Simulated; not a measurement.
Reactions of CH₇Al₂B (`C[BH][AlH][AlH2]`).

Isolated molecules relaxed with PBE0-D4/def2-TZVP; ΔE leaves out vibrations. CCSD(T)/CBS is the MP2 limit (def2-TZVPP, def2-QZVPP) plus CCSD(T) − MP2 in def2-TZVPP, frozen cores. This one scheme is used for every species, atoms too. Functionals use def2-TZVPP. No spin–orbit coupling; open shells (•) take unrestricted orbitals. Spin–orbit coupling would lower the free atoms: a little for Al, B, C. Bonds to Br, Se are less sure, by a few kJ/mol each and by 10 to 20 or more in all where they break to atoms, as the def2 sets lack core-valence functions. Scalar relativity is left out up to krypton. Each species was taken in one conformer, which may not be the lowest. Close contacts that the SMILES don't draw, and that count in the energies: Br···B 2.46 Å in `CBC(Cl)Br`.

```tsv
reaction	CCSD(T)/CBS(def2) (kcal/mol)
`C[BH][AlH][AlH2]` → 2 Al• + B• + C• + 7 H•	783.3
`C[BH][AlH][AlH2]` + `Cl[SiH2][SeH]` → `CB[SiH2]Cl` + `[AlH2][AlH][SeH]`	-20.7
`C[BH][AlH][AlH2]` + `CC[SiH3]` → `C[CH]([SiH3])[AlH][AlH2]` + `BC`	-7.1
`C[BH][AlH][AlH2]` + `FB[SeH]` → `[AlH2][AlH][SeH]` + `CBBF`	?
`C[BH][AlH][AlH2]` + ethane → `C[CH2][AlH][AlH2]` + `BC`	-2.7
`C[BH][AlH][AlH2]` → `[BH2][AlH][AlH][CH3]`	0.4
`C[BH][AlH][AlH2]` + `OC(Cl)Br` → `CBC(Cl)Br` + `[OH][AlH][AlH2]`	-63.3
`C[BH][AlH][AlH2]` + `FC#CF` → `FC#[C][AlH2]` + `C[BH][AlH][F]`	?
`C[BH][AlH][AlH2]` + `CCC(C)N` → `CBC(C)N` + `C[CH2][AlH][AlH2]`	-9.9
`C[BH][AlH][AlH2]` + `C[SiH2][SiH2]Cl` → `C[BH][AlH][SiH2]C` + `[AlH2][SiH2]Cl`	?
```

Fill in the missing values. (Estimate.)

The calculation gave: `C[BH][AlH][AlH2]` + `FB[SeH]` → `[AlH2][AlH][SeH]` + `CBBF`: -15.7 kcal/mol; `C[BH][AlH][AlH2]` + `FC#CF` → `FC#[C][AlH2]` + `C[BH][AlH][F]`: -102.6 kcal/mol; `C[BH][AlH][AlH2]` + `C[SiH2][SiH2]Cl` → `C[BH][AlH][SiH2]C` + `[AlH2][SiH2]Cl`: +1.5 kcal/mol.

Largest T1 diagnostic: 0.018, for Al•.

Wall times of runs on species here (4 to 16 atoms): PBE0-D4/def2-TZVPP single point (23 runs), 0.65 to 8.5 s each on 2 to 4 threads; CCSD(T)/def2-QZVPP single point (4 runs), 6.5 s to 4.8 min each on 2 threads, plus one NVIDIA H100 GPU for 2 of the runs; PBE0-D4/def2-TZVP relaxation (23 runs), 2.7 s to 2.4 min each on 2 to 4 threads; PBE0-D4/def2-TZVP vibrational analysis (19 runs), 19 s to 7.8 min each on 2 to 4 threads. They ran on various Arm Neoverse and Intel Xeon processors (where recorded). Some hosts and some GPUs were shared, so the times are rough. The program was a development build.
